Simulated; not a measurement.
Saddle point of CH$_{8}$AlNO, singlet (CH₅AlO ([CH3][AlH][OH]) + NH₃ → CH₆AlNO ([CH3][Al]([NH2])[OH]) + H₂; bonds formed: H2–H5; dative contacts that become bonds: Al1–N6; bonds broken: Al1–H2, H5–N6), PBE0-D4/def2-TZVP structure:

Al1  (-0.250, -0.217, 0.224)
H2  (1.158, -1.339, 0.521)
C3  (-0.465, 0.007, -1.697)
O4  (-1.489, -0.613, 1.329)
H5  (1.409, -0.424, 0.896)
N6  (1.004, 0.879, 1.119)
H7  (0.494, 0.183, -2.193)
H8  (-1.115, 0.858, -1.926)
H9  (-0.912, -0.875, -2.165)
H10  (-2.239, -1.165, 1.123)
H11  (1.533, 1.613, 0.670)
H12  (0.871, 1.094, 2.098)
(Å)

Energies are electronic, without zero-point energy. Barriers and step energies count from the start structure reached by relaxing down the imaginary mode; all methods use the PBE0-D4 structures, on which another method's saddle can fall below an end. Program: an electronic-structure code. Basis: def2-TZVPP, with def2-QZVPP for the basis limit. Cores are frozen in the correlated methods. B3LYP uses VWN-RPA correlation. Extrapolation: Hartree–Fock as exp(−7.88 √X), correlation as X^−2.97.

| method | barrier (eV) | step energy (eV) |
| --- | --- | --- |
| SPW92 | 0.929 | 0.523 |
| PBE-D4 | 1.055 | 0.355 |
| BLYP-D4 | 1.125 | 0.249 |
| r2SCAN-D4 | 1.125 | 0.365 |
| B97M-V | 1.298 | 0.506 |
| PBE0-D4 | 1.209 | 0.433 |
| B3LYP-D4 | ? | 0.325 |
| r2SCAN0-D4 | ? | 0.421 |
| BHLYP-D4 | 1.429 | 0.414 |
| CAM-B3LYP-D4 | 1.301 | 0.381 |
| wB97X-V | 1.343 | 0.409 |
| wB97M-V | 1.324 | 0.372 |
| B2PLYP | 1.291 | 0.330 |
| PBE-QIDH | 1.321 | 0.442 |
| RPA on PBE | ? | 0.385 |
| HF | 1.776 | 0.440 |
| MP2 | 1.309 | 0.327 |
| CCSD | 1.436 | 0.403 |
| CCSD(T) | 1.369 | 0.387 |

(1) Fill in the withheld barriers. (To be estimated.)

The T1 diagnostic stays at or below 0.012.

## Answers

(1) By the calculation: B3LYP-D4 1.242; r2SCAN0-D4 1.247; RPA on PBE 1.361 eV. Each is the energy of the saddle less that of the start structure, by the same method.

For comparison, the barrier by CCSD(T) at an estimated basis limit (MP2 extrapolated from triple and quadruple zeta, plus CCSD(T) − MP2 in triple zeta) is 1.343 eV.

The step is the kind of exchange with an N–H group that builds nitride films in atomic layer and chemical vapour deposition.

Labels in which every atom is bracketed show which atoms are joined, not bond orders.

For scale, one of the runs: CCSD(T)/def2-TZVPP, 247 basis functions, launched by `dft run in.yaml --threads 4 --pin off --events-out ev --progress --plain --max-ram 9574MiB`. The run took 34 s on 4 CPU threads of an AMD EPYC 9R45 (shared host), with 5.1 GiB of host memory at its peak.
